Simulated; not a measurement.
Species: Mc. Configuration: [Rn] 5f14 6d9 7s2 7p3 7d1 (a chosen configuration; the ground configuration is not known). All-electron calculation, Dirac Kohn-Sham, BLYP, spin-unpolarised, spherical densities, point nucleus; open shells are shared between the two j in proportion to 2j + 1. Program: a radial shooting solver on a logarithmic mesh with Libxc functionals.

Spin-orbit splittings of the eigenvalues, e(l+1/2) - e(l-1/2), with zeta = 2 splitting/(2l+1) and mean radii in bohr:

shell,occ.,splitting (eV),zeta (eV),<r> j=l-1/2,<r> j=l+1/2
2p,6,12760,8508,0.02917,0.04325
3p,6,3105,2070,0.09337,0.1185
3d,10,505.4,202.2,0.1008,0.1075
4p,6,892.7,595.1,0.2129,0.2584
4d,10,138.0,55.21,0.2495,0.2612
4f,14,40.96,11.70,0.2402,0.2456
5p,6,260.8,173.8,0.4346,0.5225
5d,10,35.74,14.30,0.5490,0.5742
5f,14,7.932,2.266,0.6502,0.6654
6p,6,58.48,38.98,0.9117,1.132
6d,9,5.151,2.061,1.394,1.487
7p,3,6.701,4.467,2.339,3.170
7d,1,0.08429,0.03372,7.740,8.478

Time and hardware: the run behind this took 0.45 s on one thread (processor not recorded).
